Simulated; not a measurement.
Correlation energies from several functionals, in hartree. Species: Og [Rn] 5f14 6d10 7s2 7p6; Mt4+ [Rn] 5f14 6d5. Method: non-relativistic Kohn-Sham, r2SCAN, spin-polarised, spherical densities, point nucleus; meta-GGA in the generalised Kohn-Sham scheme; computed with a radial shooting solver on a logarithmic mesh with Libxc functionals. Every spin shell is full or empty, so the densities are truly spherical. Functionals are evaluated on that one density, not self-consistently.

| functional | Og | Mt4+ |
|---|---|---|
| PW92 | -12.885 | -11.601 |
| VWN5 | -12.933 | -11.647 |
| Wigner | -6.4050 | -5.6427 |
| Chachiyo | -12.760 | -11.485 |
| PBE | -7.8600 | -7.0181 |
| PW91 | -8.3917 | -7.5052 |
| OP (B88) | -6.4969 | -5.8278 |
| TPSS | -7.8543 | -7.0106 |
| revTPSS | -7.9088 | -7.0543 |
| SCAN | -7.9012 | -7.0509 |

Time and hardware: of two timed runs behind this, the shorter took 0.67 s of wall time and the longer 0.72 s, on one thread (processor not recorded).
